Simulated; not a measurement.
Reactions of CH5NO2Si (`N[SiH2]C(=O)O`).

Program: an electronic-structure code. Geometries: PBE0-D4/def2-TZVP. ΔE: electronic, gas phase. CCSD(T)/CBS adds triple-zeta CCSD(T) − MP2 to the extrapolated MP2 energy (def2 sets, frozen cores). This one scheme is used for every species. DFT in def2-TZVPP. No spin–orbit coupling; open shells (•) take unrestricted orbitals. For Se outer-core shells are correlated without core-valence functions, which leaves a few kJ/mol of doubt a bond. Scalar relativity is left out up to krypton. Each species was taken in one conformer, which may not be the lowest.

```
                                                               reaction  CCSD(T)/CBS(def2) (kcal/mol)
                       `N[SiH2]C(=O)O` + CH₃OH → `COC(=O)O` + `N[SiH3]`                          -4.2
                          `N[SiH2]C(=O)O` + CH₄ → `CC(=O)[SiH2]N` + H₂O                             ?
`N[SiH2]C(=O)O` + `N=C[SiH2][SeH]` → `O=C(O)[SiH2][SeH]` + `N=C[SiH2]N`                           1.6
                                        `N[SiH2]C(=O)O` → `N[SiH]1OCO1`                         -36.4
                                        `N[SiH2]C(=O)O` → `O=CN[SiH2]O`                             ?
                        `N[SiH2]C(=O)O` + `NCN` → `NCN[SiH2]N` + `O=CO`                         -16.9
                     `N[SiH2]C(=O)O` + H₂Se → `N[SiH2]C(=O)[SeH]` + H₂O                           4.7
                               `N[SiH2]C(=O)O` → `O=[C]O`• + `N[SiH2]`•                             ?
                     `N[SiH2]C(=O)O` + H₂Se → `O=C(O)[SiH2][SeH]` + NH₃                          -2.8
                                    `N[SiH2]C(=O)O` → `O=CO` + `N[SiH]`                          35.4
```

Q: Fill in the missing values. (Estimate.)

A: Computed: `N[SiH2]C(=O)O` + CH₄ → `CC(=O)[SiH2]N` + H₂O: +12.9 kcal/mol; `N[SiH2]C(=O)O` → `O=CN[SiH2]O`: -31.1 kcal/mol; `N[SiH2]C(=O)O` → `O=[C]O`• + `N[SiH2]`•: +88.2 kcal/mol.

Largest T1 diagnostic: 0.022, for `O=[C]O`•.

Wall-clock times of runs on species here (3 to 14 atoms): PBE0-D4/def2-TZVPP single point (21 runs), 0.2 to 3.7 s each; PBE0-D4/def2-TZVP relaxation (21 runs), 0.8 s to 2.8 min each; PBE0-D4/def2-TZVP vibrational analysis (13 runs), 0.8 s to 2.3 min each; CCSD(T)/def2-TZVPP single point (21 runs), 0.3 s to 4.5 min each. They ran on 2 to 4 threads of various AMD EPYC, Arm Neoverse and Intel Xeon processors (where recorded). Some hosts were shared with other jobs. The program was a development build.
